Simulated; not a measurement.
Er4+, configuration [Xe] 4f9.5 5f0.5 (fractional occupations, a model configuration). All-electron calculation, scalar-relativistic Kohn-Sham, LDA (Slater exchange, Perdew-Wang correlation), spin-unpolarised, spherical densities, finite nucleus; Fermi nuclear charge, rms radius 5.2516 fm. Program: a radial shooting solver on a logarithmic mesh with Libxc functionals.

Local quantities along the radius. ELF = 1/(1 + alpha^2) is the electron localisation function; alpha = (tau - tau_W)/tau_unif compares the Pauli kinetic energy density with that of the uniform gas. tau is taken from the large components.

```
   r/bohr * ELF (the largest magnitude, 0.999, reaches the edge; | marks zero)
0.0007372 |                                                      *
0.0009991 |                                                      *
 0.001354 |                                                      *
  0.00185 |                                                      *
 0.002507 |                                                      *
 0.003398 |                                                      *
 0.004605 |                                                      *
 0.006291 |                                                      *
 0.008526 |                                                     *
  0.01156 |                                                    *
  0.01566 |                                              *
  0.02122 |                             *
    0.029 |                 *
   0.0393 |                        *
  0.05326 |                                      *
  0.07218 |                                      *
  0.09861 |                     *
   0.1336 |                       *
   0.1811 |                                       *
   0.2455 |                              *
   0.3327 |             *
   0.4545 |                                    *
   0.6159 |                                   *
   0.8347 |                  *
    1.131 |                         *
    1.546 |                                  *
    2.095 |           *
    2.839 *
    3.847 *
    5.214 *
    7.123 *
    9.654 *
```

On this mesh the ELF has minima near r = 0.029, 0.11, 0.33, 0.83 bohr, which separate the shells, and maxima near 0.062 (0.74), 0.21 (0.72), 0.53 (0.72), 1.5 (0.64).

Self-consistent cycle (total energy in hartree, residual of the potential): 1: -13049.74605, 2e+01; 2: -13068.00734, 8e+00; 3: -13072.47449, 9e-01; 4: -13072.41634, 1e+00; 5: -13072.63685, 4e-02; 6: -13072.63984, 2e-02; 7: -13072.63983, 1e-02; 8: -13072.63985, 3e-03; 9: -13072.63986, 1e-03; 10: -13072.63986, 4e-04; 11: -13072.63986, 7e-05; 12: -13072.63986, 2e-05; 13: -13072.63986, 5e-08; 14: -13072.63986, 1e-08.

Time and hardware: the run behind this took 0.2 s of wall time on one thread (processor not recorded).
